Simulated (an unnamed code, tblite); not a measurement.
Forces on Co(trop)3 (C₂₁H₁₅CoO₆) at its r2SCAN-D4/def2-SVP geometry. Total charge 0; singlet.

The xTB rows come from tblite. Single mean-field runs in def2-TZVP are fitted with def2-universal-jkfit. The restricted singlet is unstable towards broken spin symmetry in Hartree–Fock (as tested in another run); at PBE-D4/def2-TZVP, PBE0-D4/def2-TZVP this wasn't settled.

GFN2-xTB (tblite), largest force 0.49 eV/Å:

```xyz
43
positions Å, forces eV/Å
Co   -0.002   -0.005    0.003   -0.001    0.000    0.001
O     0.481   -1.088    1.459    0.404    0.266   -0.077
C     1.751   -1.115    1.656    0.076   -0.047    0.012
C     2.262   -1.889    2.721    0.171   -0.033    0.070
C     3.575   -2.087    3.140   -0.127    0.036   -0.060
C     4.769   -1.571    2.624   -0.249    0.081   -0.138
C     4.911   -0.710    1.530   -0.117    0.044   -0.073
C     3.943   -0.159    0.695    0.141   -0.070    0.101
C     2.537   -0.305    0.707    0.064    0.002    0.065
O     1.840    0.314   -0.178   -0.014   -0.393    0.291
H     1.473   -2.401    3.282    0.323    0.157   -0.166
H     3.684   -2.747    4.007   -0.021    0.243   -0.318
H     5.691   -1.873    3.130   -0.362    0.119   -0.199
H     5.941   -0.422    1.287   -0.370   -0.115    0.103
H     4.288    0.497   -0.111   -0.068   -0.241    0.307
O    -1.835   -0.310    0.277    0.059    0.459    0.162
C    -2.365    0.550    1.072   -0.050    0.017    0.074
C    -3.743    0.447    1.370   -0.121    0.099    0.102
C    -4.547    1.237    2.188    0.102   -0.066   -0.080
C    -4.220    2.363    2.951    0.220   -0.124   -0.153
C    -2.962    2.966    3.066    0.113   -0.055   -0.072
C    -1.749    2.621    2.477   -0.155    0.055    0.090
C    -1.432    1.566    1.591   -0.073    0.051    0.013
O    -0.222    1.448    1.172   -0.405   -0.263    0.076
H    -4.219   -0.397    0.861    0.119    0.315    0.208
H    -5.596    0.924    2.237    0.380    0.127   -0.005
H    -5.035    2.822    3.519    0.320   -0.180   -0.223
H    -2.919    3.845    3.719   -0.034   -0.322   -0.235
H    -0.880    3.244    2.713   -0.345   -0.188   -0.051
O     0.140   -1.430   -1.212    0.018    0.393   -0.291
C    -0.087   -1.070   -2.424   -0.043   -0.012   -0.078
C    -0.010   -2.037   -3.451   -0.021    0.002   -0.186
C    -0.210   -1.911   -4.823    0.016    0.011    0.144
C    -0.545   -0.783   -5.581    0.029    0.041    0.292
C    -0.762    0.515   -5.108    0.011    0.028    0.142
C    -0.705    1.014   -3.809   -0.015   -0.053   -0.179
C    -0.411    0.359   -2.592    0.027   -0.011   -0.085
O    -0.415    1.040   -1.502   -0.059   -0.457   -0.165
H     0.250   -3.031   -3.071   -0.098    0.333   -0.191
H    -0.083   -2.839   -5.391   -0.050    0.348    0.192
H    -0.649   -0.933   -6.660    0.040    0.059    0.424
H    -1.017    1.259   -5.872    0.095   -0.284    0.266
H    -0.915    2.080   -3.670    0.069   -0.374   -0.109
```

PBE-D4/def2-TZVP (unnamed code), largest force 0.59 eV/Å:

```
Co -0.001 0.001 0.000
O -0.397 -0.138 0.111
C 0.588 0.009 0.043
C -0.016 0.017 -0.017
C -0.008 0.003 -0.006
C -0.035 0.011 -0.020
C -0.010 0.003 -0.002
C -0.027 -0.003 -0.007
C 0.275 -0.292 0.431
O -0.015 0.273 -0.337
H 0.067 0.012 -0.005
H -0.006 0.044 -0.059
H -0.071 0.023 -0.039
H -0.069 -0.020 0.017
H 0.019 -0.040 0.052
O -0.042 -0.356 -0.245
C -0.196 0.407 0.377
C 0.026 0.000 -0.013
C 0.009 -0.003 -0.004
C 0.031 -0.018 -0.021
C 0.006 -0.005 -0.007
C 0.013 -0.022 -0.014
C -0.567 0.021 0.155
O 0.407 0.152 -0.009
H -0.010 0.053 0.041
H 0.071 0.021 -0.002
H 0.063 -0.035 -0.044
H -0.004 -0.059 -0.044
H -0.066 -0.010 0.012
O 0.091 -0.317 0.284
C -0.122 0.209 -0.537
C 0.003 0.015 0.024
C -0.002 0.003 0.010
C 0.005 0.006 0.041
C 0.003 0.000 0.010
C 0.001 -0.009 0.027
C 0.025 -0.350 -0.473
O -0.044 0.382 0.198
H -0.014 0.037 -0.056
H -0.009 0.063 0.038
H 0.007 0.011 0.083
H 0.018 -0.051 0.051
H 0.004 -0.051 -0.045
```

PBE0-D4/def2-TZVP (unnamed code), largest force 0.62 eV/Å:

```
Co 0.000 0.003 -0.001
O 0.612 -0.024 0.077
C -0.139 -0.053 0.026
C 0.072 0.088 -0.094
C -0.006 0.123 -0.155
C -0.148 0.048 -0.083
C -0.181 -0.061 0.053
C -0.084 -0.084 0.087
C -0.014 0.103 -0.109
O 0.328 -0.284 0.440
H 0.265 0.144 -0.154
H -0.029 0.205 -0.271
H -0.298 0.098 -0.164
H -0.319 -0.091 0.079
H -0.076 -0.206 0.258
O -0.244 0.404 0.398
C -0.005 -0.130 -0.077
C 0.098 0.102 0.042
C 0.186 0.069 -0.003
C 0.132 -0.074 -0.091
C -0.021 -0.161 -0.113
C -0.086 -0.109 -0.051
C 0.141 0.054 -0.016
O -0.587 0.064 0.182
H 0.119 0.267 0.171
H 0.326 0.100 -0.011
H 0.263 -0.148 -0.184
H -0.018 -0.273 -0.203
H -0.286 -0.173 -0.055
O -0.129 0.174 -0.578
C 0.021 -0.107 0.105
C -0.026 0.144 -0.010
C -0.025 0.174 0.091
C 0.018 0.025 0.174
C 0.045 -0.144 0.128
C 0.027 -0.143 0.025
C -0.004 0.132 0.074
O 0.023 -0.330 -0.523
H -0.082 0.294 -0.146
H -0.041 0.291 0.173
H 0.033 0.048 0.349
H 0.081 -0.234 0.234
H 0.061 -0.324 -0.074
```

Wall times with 43 atoms in the input: PBE-D4/def2-TZVP single point in the unnamed code, 9 s on one NVIDIA H100 GPU, with 4 threads; PBE0-D4/def2-TZVP single point in the unnamed code, 11 s on one NVIDIA H100 GPU, with 4 threads. They ran on 4 threads of AMD EPYC 7R13, plus one NVIDIA H100 GPU. The times give a sense of scale, and aren't a controlled comparison. The hosts and some GPUs were shared, and the unnamed code was a development build.
